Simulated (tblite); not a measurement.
Compound: C6H13GeO (charge -1).
Numbering: `[CH3:1][C:2]([CH3:3])([O-:4])[C@@H:5]1[CH2:6][CH2:7][GeH2:8]1` (hydrogens: H9, H10, H11 on C1; H12, H13, H14 on C3; H15 on C5; H16, H17 on C6; H18, H19 on C7; H20, H21 on Ge8)

Computed with GFN2-xTB (tblite), gas phase: L-BFGS steps from a force-field or distance-geometry start until the largest atomic force falls under 0.01 eV/Å.

Step 30: E = -696.5702 eV
```
atom  x, y, z in Å  |  force x, y, z in eV/Å
C1     -1.5371   -0.6856    1.1855    0.013   0.013   0.022
C2     -1.2638   -0.4332   -0.3226    0.117  -0.058  -0.066
C3     -2.1466    0.7734   -0.7702   -0.048   0.045   0.009
O4     -1.3569   -1.5075   -1.0984   -0.006   0.001  -0.021
C5      0.1906   -0.0185   -0.5978    0.054   0.064   0.014
C6      1.3495   -0.9830   -0.3951   -0.040  -0.003  -0.007
C7      2.5449   -0.0378   -0.1871   -0.081  -0.216  -0.067
Ge8     1.3505    1.3636    0.5637   -0.094  -0.114   0.033
H9     -0.6921   -1.1814    1.6579    0.024  -0.012  -0.044
H10    -1.7322    0.2519    1.7064    0.053  -0.004   0.000
H11    -2.4037   -1.3404    1.2762   -0.003   0.067  -0.010
H12    -3.1419    0.7242   -0.3364   -0.062  -0.079   0.012
H13    -2.2398    0.7591   -1.8541    0.012   0.009  -0.011
H14    -1.6726    1.7063   -0.4620   -0.031   0.036   0.035
H15     0.2411    0.3782   -1.6154   -0.004   0.019   0.024
H16     1.1664   -1.5879    0.4952    0.074   0.048   0.014
H17     1.4575   -1.6715   -1.2403    0.023   0.071   0.086
H18     2.9456    0.2471   -1.1655    0.076  -0.052   0.088
H19     3.3552   -0.4863    0.3987   -0.047   0.022  -0.123
H20     1.4054    1.0104    2.0759   -0.044   0.091   0.000
H21     2.1711    2.7358    0.6850    0.016   0.053   0.013
```

Step 31: E = -696.5750 eV
```
atom  x, y, z in Å  |  force x, y, z in eV/Å
C1     -1.5373   -0.6849    1.1871    0.040   0.016   0.010
C2     -1.2608   -0.4334   -0.3225    0.027  -0.038  -0.048
C3     -2.1512    0.7703   -0.7693   -0.039   0.036   0.021
O4     -1.3487   -1.5092   -1.0971   -0.017   0.007  -0.019
C5      0.1904   -0.0159   -0.6018    0.055   0.098   0.044
C6      1.3482   -0.9785   -0.3976    0.004  -0.031  -0.008
C7      2.5458   -0.0419   -0.1824   -0.072  -0.132  -0.051
Ge8     1.3533    1.3679    0.5582   -0.110  -0.154   0.050
H9     -0.6953   -1.1926    1.6529    0.002  -0.020  -0.035
H10    -1.7150    0.2546    1.7127    0.050  -0.025  -0.029
H11    -2.4145   -1.3277    1.2825    0.052   0.095  -0.032
H12    -3.1507    0.7082   -0.3434   -0.022  -0.083  -0.018
H13    -2.2334    0.7657   -1.8557    0.013   0.019   0.049
H14    -1.6874    1.7033   -0.4426   -0.044   0.011  -0.002
H15     0.2405    0.3789   -1.6194   -0.019   0.025   0.010
H16     1.1647   -1.5854    0.4896    0.049   0.008   0.026
H17     1.4642   -1.6580   -1.2463   -0.003  -0.007   0.054
H18     2.9523    0.2448   -1.1581    0.084  -0.062   0.092
H19     3.3506   -0.4966    0.4067   -0.052   0.037  -0.128
H20     1.3917    1.0190    2.0737   -0.030   0.106  -0.019
H21     2.1836    2.7282    0.6723    0.032   0.093   0.032
```

Step 32: E = -696.5794 eV
```
atom  x, y, z in Å  |  force x, y, z in eV/Å
C1     -1.5366   -0.6839    1.1882    0.066   0.016  -0.019
C2     -1.2574   -0.4340   -0.3234   -0.066  -0.001  -0.019
C3     -2.1556    0.7682   -0.7682   -0.016   0.006   0.029
O4     -1.3422   -1.5102   -1.0966   -0.027   0.008  -0.018
C5      0.1917   -0.0116   -0.6041    0.027   0.094   0.059
C6      1.3468   -0.9753   -0.3997    0.022  -0.047  -0.005
C7      2.5453   -0.0477   -0.1796   -0.036   0.001  -0.016
Ge8     1.3537    1.3682    0.5548   -0.076  -0.139   0.047
H9     -0.6977   -1.2020    1.6477   -0.007  -0.032  -0.019
H10    -1.6998    0.2565    1.7173    0.050  -0.025  -0.046
H11    -2.4224   -1.3154    1.2873    0.083   0.103  -0.049
H12    -3.1584    0.6933   -0.3493    0.015  -0.079  -0.041
H13    -2.2283    0.7716   -1.8563    0.009   0.030   0.088
H14    -1.7006    1.7011   -0.4266   -0.056  -0.007  -0.026
H15     0.2400    0.3802   -1.6224   -0.021   0.035   0.002
H16     1.1648   -1.5824    0.4861    0.016  -0.032   0.038
H17     1.4696   -1.6471   -1.2500   -0.034  -0.094   0.003
H18     2.9593    0.2414   -1.1508    0.079  -0.059   0.064
H19     3.3460   -0.5053    0.4105   -0.028   0.020  -0.094
H20     1.3794    1.0283    2.0721   -0.021   0.103  -0.016
H21     2.1936    2.7234    0.6624    0.021   0.098   0.040
```

Step 33: E = -696.5835 eV
```
atom  x, y, z in Å  |  force x, y, z in eV/Å
C1     -1.5347   -0.6826    1.1884    0.081   0.013  -0.045
C2     -1.2550   -0.4344   -0.3249   -0.109   0.032   0.008
C3     -2.1595    0.7664   -0.7666    0.007  -0.024   0.029
O4     -1.3377   -1.5107   -1.0965   -0.040   0.008  -0.017
C5      0.1935   -0.0061   -0.6047   -0.014   0.053   0.050
C6      1.3458   -0.9736   -0.4014    0.013  -0.047  -0.003
C7      2.5441   -0.0530   -0.1777    0.008   0.109   0.018
Ge8     1.3523    1.3654    0.5532   -0.010  -0.070   0.028
H9     -0.6996   -1.2103    1.6429   -0.001  -0.044  -0.003
H10    -1.6863    0.2577    1.7204    0.053  -0.006  -0.051
H11    -2.4274   -1.3034    1.2903    0.083   0.088  -0.057
H12    -3.1646    0.6793   -0.3546    0.033  -0.071  -0.049
H13    -2.2240    0.7770   -1.8552    0.001   0.036   0.091
H14    -1.7127    1.6993   -0.4140   -0.061  -0.011  -0.032
H15     0.2393    0.3819   -1.6247   -0.015   0.042   0.007
H16     1.1654   -1.5804    0.4842   -0.014  -0.059   0.035
H17     1.4734   -1.6399   -1.2527   -0.063  -0.154  -0.036
H18     2.9666    0.2373   -1.1438    0.065  -0.042   0.018
H19     3.3415   -0.5124    0.4114    0.012  -0.011  -0.035
H20     1.3687    1.0382    2.0706   -0.017   0.087   0.006
H21     2.2019    2.7213    0.6551   -0.012   0.073   0.039
```

**Question.** Estimate the geometry and energy of step 34. (The exact step hangs on the optimiser's Hessian estimate; all steps are aligned on step 33, rigid shifts and turns removed.)

**Answer.** E = -696.5874 eV, largest force 0.196 eV/Å
```
atom  x, y, z in Å  |  force x, y, z in eV/Å
C1     -1.5313   -0.6811    1.1878    0.081   0.008  -0.052
C2     -1.2541   -0.4346   -0.3263   -0.087   0.051   0.023
C3     -2.1633    0.7640   -0.7643    0.020  -0.038   0.024
O4     -1.3340   -1.5111   -1.0966   -0.058   0.010  -0.015
C5      0.1949    0.0001   -0.6046   -0.043  -0.011   0.021
C6      1.3450   -0.9726   -0.4034   -0.005  -0.035  -0.004
C7      2.5432   -0.0562   -0.1752    0.041   0.139   0.034
Ge8     1.3507    1.3620    0.5520    0.057   0.025   0.005
H9     -0.7017   -1.2196    1.6383    0.010  -0.052   0.006
H10    -1.6716    0.2588    1.7225    0.060   0.018  -0.049
H11    -2.4310   -1.2897    1.2921    0.063   0.058  -0.057
H12    -3.1705    0.6641   -0.3610    0.029  -0.061  -0.043
H13    -2.2195    0.7832   -1.8525   -0.006   0.035   0.064
H14    -1.7259    1.6973   -0.4018   -0.060  -0.009  -0.023
H15     0.2381    0.3844   -1.6266   -0.006   0.045   0.023
H16     1.1654   -1.5798    0.4824   -0.033  -0.067   0.014
H17     1.4759   -1.6357   -1.2562   -0.087  -0.171  -0.041
H18     2.9752    0.2327   -1.1362    0.044  -0.014  -0.031
H19     3.3374   -0.5192    0.4121    0.047  -0.034   0.030
H20     1.3578    1.0494    2.0689   -0.014   0.065   0.037
H21     2.2104    2.7207    0.6483   -0.053   0.037   0.035
```

The energy changes by -0.0039 eV. The first-order estimate −F·Δx gives -0.0053 eV and the mean of the old and new forces, exact on a quadratic surface, -0.0039 eV. The step makes an angle of 73° with the force vector and moves no atom by more than 0.018 Å.

What follows is the cost of the whole relaxation. On AMD EPYC, one thread, shared host, this took 3.7 s.
